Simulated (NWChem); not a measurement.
System: BNH$_{5}$F; SMILES of its parts BF.N

```xyz
8

B     -0.6637     0.2555     0.0000
H     -1.3048     0.1719     1.0286
H     -1.3048     0.1719    -1.0286
F      0.3279     1.2351     0.0000
N      0.2376    -1.1835     0.0000
H      0.8395    -1.2230    -0.8242
H     -0.3651    -2.0071     0.0000
H      0.8395    -1.2230     0.8242
```
Atoms are numbered in this order, from 1.

Results from NWChem. Geometry: optimised at B3LYP/6-31G* (spherical d). Ions are spin-unrestricted doublets at the neutral geometry; other ion states weren't tried.

| level | vertical ionisation energy, ΔSCF (eV) | −ε(HOMO) (eV) | ΔSCF minus −ε(HOMO) (eV) |
|---|---|---|---|
| B3LYP/def2-TZVP | 10.27 | 7.35 | 2.92 |
| PBE/def2-TZVP | 9.87 | 5.99 | 3.88 |
| PBE0/def2-TZVP | 10.20 | 7.51 | 2.69 |
| r2SCAN/def2-TZVP | 10.02 | 6.33 | 3.69 |
| LDA (Slater exchange, VWN5)/def2-TZVP | … | … | … |

**Question.** Complete the blanks.

**Answer.** 
- LDA (Slater exchange, VWN5)/def2-TZVP, vertical ionisation energy, ΔSCF (eV): 9.95
- LDA (Slater exchange, VWN5)/def2-TZVP, −ε(HOMO) (eV): 6.05
- LDA (Slater exchange, VWN5)/def2-TZVP, ΔSCF minus −ε(HOMO) (eV): 3.90
